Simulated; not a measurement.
Rn V, 82 electrons, occupied as [Xe] 4f14 5d10 6s1.75 6p2 7p0.25 (fractional occupations, a model configuration). Calculated with a radial shooting solver on a logarithmic mesh with Libxc functionals: Dirac Kohn-Sham, PBE, spin-unpolarised, spherical densities, point nucleus; open shells fill j = l - 1/2 first.

Normalised radial functions P(r) = r R(r) (large component), r in bohr:

r,5p1/2,5d5/2,6p1/2
0.001286,0.0212,0.0000,0.0086
0.001509,0.0248,0.0000,0.0100
0.001757,0.0290,0.0000,0.0117
0.002061,0.0342,0.0001,0.0138
0.002419,0.0405,0.0001,0.0163
0.002839,0.0481,0.0002,0.0194
0.003305,0.0568,0.0003,0.0229
0.003878,0.0678,0.0005,0.0274
0.004551,0.0811,0.0007,0.0327
0.005341,0.0970,0.0011,0.0391
0.006218,0.1149,0.0017,0.0464
0.007297,0.1371,0.0026,0.0553
0.008563,0.1629,0.0041,0.0657
0.01005,0.1924,0.0062,0.0776
0.0117,0.2235,0.0093,0.0902
0.01373,0.2585,0.0141,0.1043
0.01611,0.2942,0.0210,0.1187
0.01891,0.3277,0.0311,0.1322
0.02219,0.3547,0.0454,0.1430
0.02583,0.3690,0.0642,0.1487
0.03031,0.3651,0.0906,0.1470
0.03557,0.3339,0.1253,0.1343
0.04174,0.2681,0.1689,0.1075
0.04859,0.1692,0.2181,0.0674
0.05702,0.0282,0.2754,0.0103
0.06692,-0.1398,0.3326,-0.0575
0.07853,-0.3118,0.3800,-0.1267
0.09142,-0.4464,0.4034,-0.1804
0.1073,-0.5165,0.3896,-0.2075
0.1259,-0.4738,0.3214,-0.1883
0.1477,-0.2982,0.1903,-0.1151
0.172,-0.0235,0.0123,-0.0024
0.2018,0.3185,-0.2073,0.1357
0.2369,0.6136,-0.4163,0.2508
0.2779,0.7489,-0.5575,0.2956
0.3236,0.6559,-0.5798,0.2432
0.3797,0.3175,-0.4559,0.0891
0.4456,-0.1897,-0.1879,-0.1261
0.5229,-0.7243,0.1765,-0.3301
0.6137,-1.1357,0.5603,-0.4442
0.7144,-1.3187,0.8662,-0.4189
0.8383,-1.2730,1.0627,-0.2416
0.9838,-1.0426,1.1024,0.0497
1.155,-0.7330,1.0015,0.3774
1.344,-0.4558,0.8192,0.6449
1.577,-0.2369,0.5931,0.8175
1.851,-0.1037,0.3814,0.8499
2.172,-0.0374,0.2152,0.7536
2.529,-0.0116,0.1090,0.5857
2.967,-0.0026,0.0453,0.3883
3.482,-0.0004,0.0155,0.2189
4.086,-0.0001,0.0042,0.1028
4.757,0.0000,0.0010,0.0413
5.583,0.0000,0.0002,0.0125
6.551,0.0000,0.0000,0.0029
7.688,0.0000,0.0000,0.0005
8.95,0.0000,0.0000,0.0001
10.5,0.0000,0.0000,0.0000
12.33,0.0000,0.0000,0.0000

5p1/2: eigenvalue -195.78 eV, 3 radial nodes at r = 0.0587, 0.174, 0.421 bohr, <r> = 0.811 bohr, 90 % of the charge inside 1.16 bohr. 5d5/2: eigenvalue -87.933 eV, 2 radial nodes at r = 0.174, 0.486 bohr, <r> = 1.08 bohr, 90 % of the charge inside 1.59 bohr. 6p1/2: eigenvalue -49.061 eV, 4 radial nodes at r = 0.0585, 0.172, 0.407, 0.960 bohr, <r> = 1.95 bohr, 90 % of the charge inside 2.78 bohr.

Timing: the run behind this needed 0.27 s of wall time on one thread of Arm Neoverse N1. The host was shared with other jobs, which can slow a run.
